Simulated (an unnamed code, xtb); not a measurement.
# Two structures of CH5InSi2

We compare I, a singlet given by its coordinates, with II, a singlet given by its coordinates. Both are isolated molecules in the gas phase, relaxed with B3LYP-D3(BJ)/def2-SVP.

I (Å):

```yaml
atoms:
  - { symbol: C, position_ang: [-2.3475, 0.9450, -0.5886] }
  - { symbol: In, position_ang: [-3.5551, -0.6962, 0.4272] }
  - { symbol: Si, position_ang: [-2.0339, 2.3630, 0.3201] }
  - { symbol: Si, position_ang: [-1.7376, 0.7424, -2.3231] }
  - { symbol: H, position_ang: [-2.5226, 2.5336, 1.7203] }
  - { symbol: H, position_ang: [-1.2712, 3.5648, -0.1286] }
  - { symbol: H, position_ang: [-0.8503, -0.4599, -2.4479] }
  - { symbol: H, position_ang: [-0.9634, 1.9183, -2.8373] }
  - { symbol: H, position_ang: [-2.8747, 0.5122, -3.2731] }
```

Close contacts (Å): C1–In2 2.28, C1–Si3 1.71, C1–Si4 1.85, Si3–H5 1.49, Si3–H6 1.49, Si4–H7 1.50, Si4–H8 1.50, Si4–H9 1.50.

II (Å):

```xyz
9

C    -2.1526    1.8535   -0.2552
In    0.2847   -0.2942   -2.2178
Si   -0.4526    1.4545   -0.1412
Si   -3.1537    1.1270   -1.6164
H    -2.6463    2.5244    0.4608
H     0.2269    2.1295    1.0273
H    -2.2242    0.2520   -2.4398
H    -3.7396    2.1103   -2.5818
H    -4.2727    0.2299   -1.1858
```

Close contacts (Å): C1–Si3 1.75, C1–Si4 1.84, In2–Si3 2.81, C1–H5 1.10, Si3–H6 1.51, Si4–H7 1.52, Si4–H8 1.50, Si4–H9 1.50.

Energies in hartree; the thermal terms are from B3LYP-D3(BJ)/def2-SVP harmonic frequencies (ideal gas, rigid rotor, one conformer each, 400 K, 1 atm) and include the zero-point energy:

```
                              I           II
E, CCSD(T)/def2-SVP  −808.067994  −808.073337
    E, MP2/def2-SVP  −807.996535  −807.997448
  E, MP2/def2-TZVPP  −808.531537  −808.532651
  zero-point energy     0.046112     0.048274
       H(400 K) − E     0.058907     0.060804
       G(400 K) − E    −0.002988    −0.000177
```

Q: Correct the CCSD(T) difference for the basis set by the MP2 change, then work out ΔE, ΔE₀, ΔH and ΔG for I → II in kcal/mol (1 Eh = 627.51 kcal/mol) and the equilibrium ratio [II]/[I].

A: 1. Differences II − I: CCSD(T) −0.005343, MP2 in the small set −0.000913, MP2 in the large set −0.001114 Eh.
2. ΔE = −0.005343 + (−0.001114 − (−0.000913)) = −0.005544 Eh = −3.48 kcal/mol.
3. ΔE₀ = ΔE + ΔZPE = −0.005544 + (+0.002162) Eh = −2.12 kcal/mol.
4. ΔH = ΔE + (+0.001897) Eh = −2.29 kcal/mol.
5. ΔG = ΔE + (+0.002811) Eh = −1.71 kcal/mol, so ΔS = (ΔH − ΔG)/T = −6.0 J/(mol K).
6. kT = 1.2667 mEh, so K = [II]/[I] = exp(−ΔG/kT) = exp(+2.16) ≈ 8.7.

Structure II is favoured at this temperature. An error of 1 kcal/mol in ΔG would change K by a factor of 3.5. Mirror images and further conformers aren't counted.

Other levels gave ΔE = −7.0 (B3LYP-D3(BJ)/def2-SVP); −2.3 (HF/def2-SVP); −0.6 (MP2/def2-SVP); −3.4 (CCSD(T)/def2-SVP) kcal/mol. The correlated steps freeze 15 core orbitals; the filled d shell of In is correlated, in a basis made for valence electrons. Atoms past krypton carry core potentials in the def2 sets, without spin–orbit terms. Programs: unnamed code.

Run times: 14 timed runs behind this (inputs of 9 atoms) needed 0.35 s to 1.7 min of wall time each (median 6 s), on 2 threads of Intel Xeon Platinum 8375C (Ice Lake). The hosts were shared, and the unnamed code was a development build.
